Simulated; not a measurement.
Reactions of H4SeSn, SMILES `[SeH][SnH3]`.

Calculated with an electronic-structure code (gas phase, PBE0-D4/def2-TZVP geometries, no zero-point term in ΔE). CCSD(T)/CBS adds triple-zeta CCSD(T) − MP2 to the extrapolated MP2 energy (def2 sets, frozen cores). This one scheme is used for every species, atoms too. DFT in def2-TZVPP. No spin–orbit coupling; open shells (•) take unrestricted orbitals. Spin–orbit coupling would lower the free atoms: a little for F. Elements past krypton have def2 core potentials. For Ge, Se, Sn outer-core shells are correlated without core-valence functions, so the limit isn't a true one: a few kJ/mol of doubt a bond, and 10 to 20 or more in all where bonds break to atoms. Scalar relativity is left out up to krypton. One conformer a species, not always the lowest.

```tsv
reaction	PBE-D4 (kcal/mol)	MP2/CBS(def2) (kcal/mol)	CCSD(T)/CBS(def2) (kcal/mol)
`[SeH][SnH3]` + `[SeH][SiH]1[CH2][AlH]1` → `[SeH][SnH2][SeH]` + `[CH2]1[AlH][SiH2]1`	-2.0	-3.6	-3.6
`[SeH][SnH3]` + H₂S → `[SH][SnH3]` + H₂Se	4.1	5.1	4.8
`[SeH][SnH3]` + `C=C(F)[SiH3]` → `C=C(F)[SiH2][SeH]` + `[SnH4]`	2.4	4.4	4.3
`[SeH][SnH3]` + `[CH3][GeH2][Cl]` → `[CH3][GeH]([Cl])[SeH]` + `[SnH4]`	1.7	4.0	3.9
`[SeH][SnH3]` + F• → `[SeH][SnH2]`• + H–F	-70.1	-70.3	-63.8
`[SeH][SnH3]` + `N[SiH](O)F` → `N[SiH](F)[O][SnH3]` + H₂Se	10.5	10.3	9.1
`[SeH][SnH3]` + `C[SiH2]O` → `O[SiH2][CH2][SnH3]` + H₂Se	21.0	20.8	20.3
`[SeH][SnH3]` + `CNC` → `CNC[SeH]` + `[SnH4]`	27.8	30.9	30.0
`[SeH][SnH3]` + `C=C=CF` → `C=C=[C](F)[SnH3]` + H₂Se	20.8	22.0	21.6
`[SeH][SnH3]` + `OC(F)[SiH3]` → `OC(F)([SiH3])[SeH]` + `[SnH4]`	26.5	30.7	30.0
```

Largest T1 diagnostic: 0.015, for `[SeH][SnH2]`•.

Wall times of runs on species here (2 to 12 atoms): PBE-D4/def2-TZVPP single point (24 runs), 0.2 to 4.2 s each; PBE0-D4/def2-TZVP vibrational analysis (18 runs), 1.2 s to 2.9 min each. They ran on 2 to 4 threads of various AMD EPYC, Arm Neoverse and Intel Xeon processors (where recorded). Some hosts were shared, so the times are rough. The program was a development build.
